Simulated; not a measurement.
The gradient vanishes at this geometry of [BFH]+ (point group C∞v).

```xyz
3

B     -0.0286    -0.0010    -0.0007
F      1.2380     0.0443     0.0314
H     -1.2094    -0.0432    -0.0307
```
Charge +1, spin multiplicity 1.

Task: Is this stationary point a minimum or a saddle point for frozen-core CCSD(T)/6-31G, restricted? Give the evidence from the Hessian.

Result: Minimum. Harmonic wavenumbers (cm⁻¹): 704, 704, 1456, 2859. No other multiplicity that converged ends lower. The T1 diagnostic is 0.023, a warning sign for a single-reference method.
